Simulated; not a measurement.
Input:

Input:
```yaml
crystal:
  periodic: [false, false, false]
  atoms:
    - {symbol: Si, position_ang: [0.10725614, -0.16236848, 0.52794214]}
    - {symbol: F, position_ang: [-0.37054100, 1.41778715, 0.20037954]}
    - {symbol: F, position_ang: [1.30399675, -0.24843199, -0.65226300]}
    - {symbol: F, position_ang: [-1.10029864, -0.91678197, -0.36935988]}
basis:
  gaussian:
    orbitals: def2-TZVPD
hamiltonian:
  xc: {name: B97M-V}
total_charge: -1
output: {forces: true}
```

Task: Which total energy does the run end on?

Result: -589.21540 Eh (B97M-V/def2-TZVPD). The basis has 163 functions.
